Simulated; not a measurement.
The same group exchange along the group B, Ga, In.

Gas-phase electronic energies from the program, PBE0-D4/def2-TZVP geometries. CCSD(T)/CBS adds triple-zeta CCSD(T) − MP2 to the extrapolated MP2 energy (def2 sets, frozen cores). Functionals use def2-TZVPP. def2 core potentials past Kr. For Ga, In outer-core shells are correlated without core-valence functions, which leaves a few kJ/mol of doubt a bond. Scalar relativity is left out up to krypton. One conformer a species, not always the lowest.

| reaction | ωB97X-V (eV) | PBE0-D4 (eV) | MP2/CBS(def2) (eV) | B2PLYP (eV) |
| --- | --- | --- | --- | --- |
| `COB(C)S` + `CCSC` → `CBOC` + `CSC(C)S` | 1.25 | 1.28 | 1.23 | 1.25 |
| `C[O][Ga]([CH3])[SH]` + `CCSC` → `C[O][GaH][CH3]` + `CSC(C)S` | 1.50 | 1.53 | 1.51 | 1.56 |
| `C[O][In]([CH3])[SH]` + `CCSC` → `C[O][InH][CH3]` + `CSC(C)S` | 1.47 | 1.49 | 1.52 | 1.55 |

(1) Give the CCSD(T)/CBS values in the same order. (Estimate.)

Largest T1 diagnostic: 0.015, for `C[O][InH][CH3]`.

Results:

(1) The program gave: 1.24, 1.52, 1.51 eV.

Wall times of runs on species here: PBE0-D4/def2-TZVP vibrational analysis (7 runs), 90 s to 3.4 min each. They ran on 2 to 4 threads of various AMD EPYC, Arm Neoverse and Intel Xeon processors (where recorded), plus one NVIDIA H100 GPU for 2 of the runs. Some shared hosts and GPUs; development build.
